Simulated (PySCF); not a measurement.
# How a change of structure moves an absorption spectrum

Computed, not measured: TDDFT PBE0/def2-SVPD, vertical, gas phase, core orbitals frozen in the response in PySCF 2.14.0, density-fitted response routines. Geometries: GFN2-xTB; one conformer of each isolated species. Triplets are in the Tamm–Dancoff approximation.

Parent: `C[SiH2]N[SiH2]F`, with lowest singlet excitation energy 6.21 eV, mean static polarisability 70.1 au, LUMO energy 0.06 eV, HOMO energy -7.53 eV, lowest triplet energy 5.97 eV, S1–T1 gap 0.23 eV. Its spectrum: 200 nm (f 0.002); 191 nm (f 0.003); 179 nm (f 0.017); 163 nm (f 0.007); 159 nm (f 0.005).

Q: Give the shifts from the parent for: H on C replaced by NHCH3 (`CNC[SiH2]N[SiH2]F`); H on C replaced by CH2NH2 (`NCC[SiH2]N[SiH2]F`); H on C replaced by N=CH2 (`C=NC[SiH2]N[SiH2]F`); H on C replaced by CHF2 (`F[SiH2]N[SiH2]CC(F)F`).

A: 

```json
{"change": "H on C replaced by NHCH3", "SMILES": "CNC[SiH2]N[SiH2]F", "Δ S1 (eV)": "-0.75", "Δ α (au)": "+21.8", "Δ LUMO (eV)": "-0.21", "Δ HOMO (eV)": "+0.95", "Δ T1 (eV)": "-0.68", "Δ S1−T1 (eV)": "-0.07"}
{"change": "H on C replaced by CH2NH2", "SMILES": "NCC[SiH2]N[SiH2]F", "Δ S1 (eV)": "-0.33", "Δ α (au)": "+21.3", "Δ LUMO (eV)": "-0.32", "Δ HOMO (eV)": "+0.45", "Δ T1 (eV)": "-0.32", "Δ S1−T1 (eV)": "-0.01"}
{"change": "H on C replaced by N=CH2", "SMILES": "C=NC[SiH2]N[SiH2]F", "Δ S1 (eV)": "-1.30", "Δ α (au)": "+19.6", "Δ LUMO (eV)": "-0.38", "Δ HOMO (eV)": "+0.35", "Δ T1 (eV)": "-1.91", "Δ S1−T1 (eV)": "+0.61"}
{"change": "H on C replaced by CHF2", "SMILES": "F[SiH2]N[SiH2]CC(F)F", "Δ S1 (eV)": "+0.17", "Δ α (au)": "+13.2", "Δ LUMO (eV)": "-0.03", "Δ HOMO (eV)": "-0.22", "Δ T1 (eV)": "+0.15", "Δ S1−T1 (eV)": "+0.01"}
```

S1 falls most with H on C replaced by N=CH2 (-1.30 eV), and it rises most with H on C replaced by CHF2 (+0.17 eV). S1 is simply the lowest singlet of each species and needn't be the same kind of state throughout. Over these 4 changes the shifts of S1 and of the HOMO–LUMO gap correlate with r = 0.69.

Without π bonds the low states are Rydberg-like; a valence basis with one diffuse set may place them up to an eV too high.

Cost: 5 timed runs behind this (TDDFT PBE0/def2-SVPD; inputs of 13 to 18 atoms) needed 38 s to 1.7 min of wall time each (median 88 s), on one thread of Arm Neoverse N1. The hosts were shared with other jobs, which can slow a run.
